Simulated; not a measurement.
Results of a calculation; reference values are marked as such.
Species: Si2+. Configuration: [Ne] 3s2.

Level of theory: scalar-relativistic Kohn-Sham, BLYP, spin-polarised, spherical densities, finite nucleus; Fermi nuclear charge, rms radius 3.1224 fm (a radial shooting solver on a logarithmic mesh with Libxc functionals).

Energy parts (eV):
total: -7867.807
kinetic: 7888.533
electron-nucleus: -18531.233
Hartree: 3327.722
exchange-correlation: -552.829

Orbitals (lengths in bohr, moments of r in powers of bohr; <r^-3> diverges for s and p1/2):
orbital  occ.  eigenvalue (eV)     <r>      <r^4>  <r^-3>
1s          2        -1809.140  0.1113  0.0007202       -
2s          2        -160.6175  0.5678     0.2751       -
2p          6        -116.9291  0.5363     0.2937   48.62
3s          2         -28.4801   1.949      30.31       -

The highest occupied level is 3s at -28.480 eV. The electron density at the nucleus is 1918 e/bohr^3 (large components only).

Time and hardware: the calculation behind this took 0.13 s of wall time on one thread (processor not recorded).
